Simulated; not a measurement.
Molecule: CH₂N, charge 0, multiplicity 2. 
Coordinates optimised at B3LYP-D3(BJ)/def2-TZVP:
```xyz
4

N      0.6782     0.2132     0.1933
C     -0.4611    -0.1449    -0.1314
H     -0.6437    -1.1146    -0.6137
H     -1.3376     0.4917     0.0492
```
Charge 0, spin multiplicity 2.

Wanted: vertical electron affinity (to the singlet state of charge -1; a negative value means that the extra electron is unbound and the number depends on the basis; each state is the SCF solution reached for its spin; the UHF <S^2> is 0.93 for the doublet (pure: 0.75)), in eV. Correlated levels leave the core frozen unless marked. UHF or UKS for open shells. Spin-orbit coupling is left out. No relativistic terms. Anions need diffuse functions: aug- sets have them; def2-D sets add few. CBS(X,Y): correlation extrapolated as X^-3; Hartree-Fock from the larger set.

```json
[
 {"level": "HF/def2-SVPD", "program": "unnamed code", "vertical electron affinity (eV)": "-1.37"}
]
```

Q: Predict the CCSD(T)/CBS(def2-TZVPPD,def2-QZVPPD) result.

A: 0.33 eV, so HF/def2-SVPD differs from it by -1.70 eV.
